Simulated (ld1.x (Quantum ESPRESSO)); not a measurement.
# Pseudopotential generation for neptunium: RRKJ, revPBE, scalar-relativistic.

Input for ld1.x (Quantum ESPRESSO) 7.5:

```
&input
   title='Np', zed=93., rel=1, dft='REVPBE', iswitch=3,
   config='[Rn] 5f4 6d1 7s2 7p0',
   nld=4, rlderiv=3.10, eminld=-6.0, emaxld=5.0, deld=0.02
 /
 &inputp
   pseudotype=2, tm=.false., lloc=-2, rcloc=2.05,
   nlcc=.true., new_core_ps=.true., rcore=1.00,
   file_pseudopw='Np.UPF', file_wfcaegen='ae.wfc', file_wfcncgen='nc.wfc', file_beta='beta', file_chi='chi'
 /
4
6S  1  0   2.00   0.00  1.75  1.75  0.0
6P  2  1   6.00   0.00  2.25  2.25  0.0
6D  3  2   1.00   0.00  2.85  2.85  0.0
5F  4  3   4.00   0.00  1.45  1.45  0.0
 &test
   configts(1)='5f4 6s2 6p6 6d1 7s2 7p0'
 /
```

Command:

```bash
ld1.x < Np.in > Np.out
```

Resulting log (shortened: banner, matrices, multipoles, cross overlaps and the repeated all-electron block are left out):

```
[... start of the log left out ...]
     s(4D/4D) =  1.000000  <r> =   0.3520  <r2> =    0.1425  r(max) =   0.3222
     s(6S/6S) =  1.000000  <r> =   1.4361  <r2> =    2.3035  r(max) =   1.3230
     s(5D/5D) =  1.000000  <r> =   0.8615  <r2> =    0.8425  r(max) =   0.7826
     s(4F/4F) =  1.000000  <r> =   0.3473  <r2> =    0.1411  r(max) =   0.2808
     s(6P/6P) =  1.000000  <r> =   1.7802  <r2> =    3.5698  r(max) =   1.5760
     s(5F/5F) =  1.000000  <r> =   1.4102  <r2> =    2.5021  r(max) =   1.0176
     s(6D/6D) =  1.000000  <r> =   3.2564  <r2> =   12.8625  r(max) =   2.3511
     s(7S/7S) =  1.000000  <r> =   4.0072  <r2> =   18.1949  r(max) =   3.4209
     s(7P/7P) =  1.000000  <r> =   6.2089  <r2> =   44.6258  r(max) =   4.9155

     ------------------------ End of All-electron run ------------------------

     --------------------- Generating NC pseudopotential ---------------------

      Generating local potential from pseudized AE potential:
      Matching radius rcloc =   2.0500
      Enforcing V''(0)=0 (lloc=-2)

      Local pseudo, rcloc= 2.049 Estimated cut-off energy=     7.60 Ry

      Computing core charge for nlcc:

       r > 1.00 : true rho core
      Core charge pseudized with two Bessel functions
      Integrated core pseudo-charge :  32.15

      Wfc   6S  rcut= 1.764  Estimated cut-off energy=       42.00 Ry
     l=   0 Node at 0.56546918
      This function has    1 nodes for 0 < r <    1.764

 %%%%%%%%%%%%%%%%%%%%%%%%%%%%%%%%%%%%%%%%%%%%%%%%%%%%%%%%%%%%%%%%%%%%%%%%%%%%%%
     Error in routine compute_phi (1):
     phi has nodes before r_c
 %%%%%%%%%%%%%%%%%%%%%%%%%%%%%%%%%%%%%%%%%%%%%%%%%%%%%%%%%%%%%%%%%%%%%%%%%%%%%%

     stopping ...
```

The run stopped because the RRKJ expansion in Bessel functions gave a pseudo-wave with a node inside its radius.

The run took about 0.16 s on one core of a shared server CPU.
